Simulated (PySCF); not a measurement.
Bonds: In1-C2, In1-C9, In1-Br16, C2-C3, C9-C10. C2 carries H4, H5; C3 carries H6, H7, H8; C9 carries H11, H12; C10 carries H13, H14, H15.

Geometry: PBE0-D3(BJ)/def2-SVP; GIAO shifts from PySCF 2.14, gas phase, scalar relativity only through the core potential, averaged over equivalent atoms.

At KT2/pcSseg-1 (def2-TZVP on In) (209 basis functions, 2.6 min wall time (2.1 min CPU) on 1 thread of an AMD EPYC, shared host):
```
               atoms  δ (ppm)
               C2/C9     23.5
              C3/C10     14.6
H6/H7/H8/H13/H14/H15     1.59
       H4/H5/H11/H12     1.28
                Br16     93.6
```

Referencing at the same level of theory: ¹³C (183.22 ppm), ¹H (31.18 ppm) against TMS; ⁷⁹Br (2576.58 ppm) against HBr.

Task: Estimate the result of repeating the calculation with PBE0/pcSseg-1 (def2-TZVP on In).

Result: 
```json
{"atoms": "C2/C9", "δ at PBE0/pcSseg-1 (def2-TZVP on In)": "17.7", "change": "-5.8"}
{"atoms": "C3/C10", "δ at PBE0/pcSseg-1 (def2-TZVP on In)": "13.1", "change": "-1.5"}
{"atoms": "H6/H7/H8/H13/H14/H15", "δ at PBE0/pcSseg-1 (def2-TZVP on In)": "1.52", "change": "-0.07"}
{"atoms": "H4/H5/H11/H12", "δ at PBE0/pcSseg-1 (def2-TZVP on In)": "1.04", "change": "-0.24"}
{"atoms": "Br16", "δ at PBE0/pcSseg-1 (def2-TZVP on In)": "-24.8", "change": "-118.4"}
```

Chemical shifts δ = σref − σ; ¹³C (σref 184.41) and ¹H (σref 31.27) against TMS; ⁷⁹Br (σref 2584.45) vs HBr, all at this level.

The largest change is at Br16 (bromine bonded to In). Cost: 209 basis functions, 120 s wall time (98 s CPU) on 1 thread of an AMD EPYC, shared host.

In is described by an effective core potential, so it has no shielding of its own here; spin–orbit effects on the atoms bonded to it, which can be large, are absent, and the values of these neighbours are rough. Relativistic effects, spin–orbit coupling among them, are left out; they matter for Br and for the light atoms bonded to it.
